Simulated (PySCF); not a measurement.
# Structure elucidation problem

Molecular formula: C$_{8}$H$_{14}$OSi. Simulated spectra:

¹H NMR (300 MHz, computed): δ 6.23 (d, 1H), 5.64 (m, 1H), 4.80 (m, 1H), 4.74 (m, 1H), 4.24 (m, 1H), 3.81 (s, 3H), 3.53 (m, 1H), 2.15 (m, 1H), 1.68 (m, 1H), 1.20 (d, 3H).

¹³C{¹H} NMR (computed): δ 179.9 (C), 154.1 (CH), 127.6 (CH), 116.7 (CH), 60.0 (CH3), 40.0 (CH), 20.2 (CH2), 19.2 (CH3).

Calculated, not measured (PySCF 2.14): geometry from GFN2-xTB, PBE0/pcSseg-1 with gauge-including orbitals. One computed conformer, fast rotation and ring inversion assumed for equivalent nuclei, no solvent, relativity neglected.

References, each an isolated molecule treated in the same way: ¹H (σref 31.72) and ¹³C (σref 186.93) vs TMS.

**Question.** Which candidate is it?
A. CO/C=C\[C@H](C)C1=C[SiH2]C1
B. CC(C)(C)c1coc([SiH3])c1
C. C#C[Si@]1(C)C[C@@H](COC)C1
D. C#C[Si@]1(C)C[C@H](OCC)C1
E. CC#C[SiH2]OC/C=C/CC
F. C=C(C)[C@@]1([SiH3])C[C@H]1C(C)=O

**Answer.** A. 

1. Rings plus π bonds: 3 (1 ring in the answer).
2. 8 carbon signals for 8 carbons: no two carbons are equivalent.
3. Carbon types of the structure: 1 × C, 4 × CH, 1 × CH2, 2 × CH3, leaving 2 H on heteroatoms.
4. δC 179.9: fully substituted alkene carbon.
5. δC 154.1: alkene carbon bearing oxygen; an sp2 carbon further deshielded by the attached heteroatom.
6. δC 127.6: alkene CH; the olefinic region.
7. δC 116.7: β carbon of an enol-ether or enamine type C=C.
8. δC 60.0: methyl carbon bonded to O; pulled downfield by the heteroatom.

The others: CC(C)(C)c1coc([SiH3])c1 would give 6 carbon signals, not 8; C#C[Si@]1(C)C[C@H](OCC)C1 would give 7 carbon signals, not 8; C=C(C)[C@@]1([SiH3])C[C@H]1C(C)=O would give 8 signals for carbon-bound and other non-exchanging H, not 10; C#C[Si@]1(C)C[C@@H](COC)C1 would give 7 carbon signals, not 8; CC#C[SiH2]OC/C=C/CC would give 7 signals for carbon-bound and other non-exchanging H, not 10.

Shifts are as computed. Against solution values, carbons near 30 ppm lie about +3 ppm off and those near 130 ppm about +5 ppm. Of 1211 compounds with measured shifts, 218 miss one by over three times the rms of a fit or turn the order of signals round; such compounds aren't used in these exercises. No couplings were computed; multiplicities are counted from neighbouring protons, with m where these are inequivalent, close in shift, in a saturated or five-membered ring or joined by F or P, and br s for small geminal =CH2 splittings.

Cost: 6 timed runs behind this (PBE0/pcSseg-1 NMR shielding; inputs of 24 atoms) took 1.8 to 4.1 min of wall time each (median 2.3 min), on one thread of various Arm Neoverse and Intel Xeon processors. The hosts were shared with other jobs.
